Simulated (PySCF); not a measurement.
C3H6Cl, charge +1, singlet, geometry from GFN2-xTB (a state made from the parent by changing its charge). Base run: PBE0/6-31G run with PySCF.

Here is a job for PySCF.
```python
from pyscf import gto, scf, dft, solvent

mol = gto.M(
    atom='''
C    -1.10401249    0.48482792   -1.12583163
C     0.04196490    0.15890465   -0.29869899
C     1.38918690    0.50131911   -0.72355802
Cl   -0.18340695   -0.61104169    1.14476132
H    -1.12171925    1.56187077   -1.32887410
H    -0.98401953    0.03865780   -2.11986129
H    -2.05480224    0.17712093   -0.69879588
H     2.02221324   -0.39144568   -0.76312597
H     1.88489099    1.12759176    0.02569292
H     1.40851908    1.00360305   -1.68744641
''',
    basis='6-31g',
    charge=1,
    verbose=4,
)

mf = dft.RKS(mol)
mf.xc = 'pbe0'
mf.kernel()
```

Variants of this job, named by their change:

```json
[
 {"change": "base", "ΔE vs base (kcal/mol)": "0.000", "HOMO-LUMO gap (eV)": "6.12"},
 {"change": "model = IEF-PCM; solvent = dimethylsulfoxide; vdw_scale = 1.4", "ΔE vs base (kcal/mol)": "-52.02", "HOMO-LUMO gap (eV)": "6.24"},
 {"change": "model = IEF-PCM; solvent = dimethylsulfoxide; r_probe = 0.5", "ΔE vs base (kcal/mol)": "-48.34", "HOMO-LUMO gap (eV)": "6.20"},
 {"change": "model = IEF-PCM; solvent = tetrahydrofuran", "ΔE vs base (kcal/mol)": "[?]", "HOMO-LUMO gap (eV)": "[?]"},
 {"change": "model = IEF-PCM; solvent = dimethylsulfoxide; lebedev_order = 11", "ΔE vs base (kcal/mol)": "[?]", "HOMO-LUMO gap (eV)": "[?]"},
 {"change": "model = IEF-PCM; solvent = dimethylsulfoxide; vdw_scale = 1.1", "ΔE vs base (kcal/mol)": "-64.3", "HOMO-LUMO gap (eV)": "6.33"},
 {"change": "model = IEF-PCM; solvent = dimethylsulfoxide; lebedev_order = 41", "ΔE vs base (kcal/mol)": "-59.25", "HOMO-LUMO gap (eV)": "6.29"},
 {"change": "model = SS(V)PE; solvent = dimethylsulfoxide", "ΔE vs base (kcal/mol)": "-55.52", "HOMO-LUMO gap (eV)": "6.26"},
 {"change": "model = IEF-PCM; solvent = dimethylsulfoxide", "ΔE vs base (kcal/mol)": "-59.21", "HOMO-LUMO gap (eV)": "6.29"},
 {"change": "model = C-PCM; solvent = dimethylsulfoxide", "ΔE vs base (kcal/mol)": "-59.23", "HOMO-LUMO gap (eV)": "6.29"},
 {"change": "model = IEF-PCM; solvent = dimethylsulfoxide; vdw_scale = 1.0", "ΔE vs base (kcal/mol)": "[?]", "HOMO-LUMO gap (eV)": "[?]"},
 {"change": "model = IEF-PCM; solvent = toluene", "ΔE vs base (kcal/mol)": "-34.76", "HOMO-LUMO gap (eV)": "6.19"}
]
```

Q: Complete the blanks.

A: 
- model = IEF-PCM; solvent = tetrahydrofuran, ΔE vs base (kcal/mol): -52.23
- model = IEF-PCM; solvent = tetrahydrofuran, HOMO-LUMO gap (eV): 6.25
- model = IEF-PCM; solvent = dimethylsulfoxide; lebedev_order = 11, ΔE vs base (kcal/mol): -58.81
- model = IEF-PCM; solvent = dimethylsulfoxide; lebedev_order = 11, HOMO-LUMO gap (eV): 6.27
- model = IEF-PCM; solvent = dimethylsulfoxide; vdw_scale = 1.0, ΔE vs base (kcal/mol): -71.5
- model = IEF-PCM; solvent = dimethylsulfoxide; vdw_scale = 1.0, HOMO-LUMO gap (eV): 6.37

The base is the gas phase, so ΔE is the electrostatic part of solvation at a fixed geometry, without cavity and dispersion terms.
